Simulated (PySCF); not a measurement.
The geometry has D5d symmetry (within 0.05 Å) and had no frequency check at the DFT level, so a distortion to lower symmetry isn't ruled out.

Delta-SCF ions had no search for a lower state. Excitations are Tamm–Dancoff values on a coarser integration grid. The basis has no diffuse functions, so Rydberg states are missing or too high.

Z-matrix (Å, degrees):
```
C
H 1 1.0902
B 1 1.6962 2 117.05
H 3 1.1961 1 120.96 2 0.00
B 1 1.6963 2 117.06 3 72.00
H 5 1.1961 1 120.95 2 0.00
B 1 1.6963 2 117.05 3 -72.00
H 7 1.1961 1 120.95 2 0.00
B 1 1.6964 2 117.06 3 -144.00
H 9 1.1961 1 120.95 2 0.00
B 1 1.6964 2 117.06 3 144.00
H 11 1.1961 1 120.95 2 0.00
B 7 1.7669 8 126.04 1 141.58
H 13 1.1961 7 126.04 8 8.15
C 13 1.6963 14 120.95 7 -141.58
H 15 1.0902 13 117.05 14 0.00
B 15 1.6962 16 117.05 13 72.00
H 17 1.1961 15 120.96 16 0.00
B 15 1.6963 16 117.06 17 72.00
H 19 1.1961 15 120.95 16 0.00
B 15 1.6964 16 117.06 17 144.00
H 21 1.1961 15 120.95 16 0.00
B 15 1.6964 16 117.06 17 -144.00
H 23 1.1961 15 120.95 16 0.00
```
Charge 0, spin multiplicity 1.

Question: Give the vertical ionisation energy (Delta-SCF), LUMO, HOMO, S1 excitation (TDA) and dipole moment at the level PySCF with CAM-B3LYP-D3(BJ)/def2-SVP // PBE0-D3(BJ)/def2-SVP.

Answer: 
```yaml
vertical ionisation energy (Delta-SCF): 10.86 eV
LUMO: 1.05 eV
HOMO: -10.29 eV
S1 excitation (TDA): 7.87 eV
dipole_moment: 0.000 e·Å
```
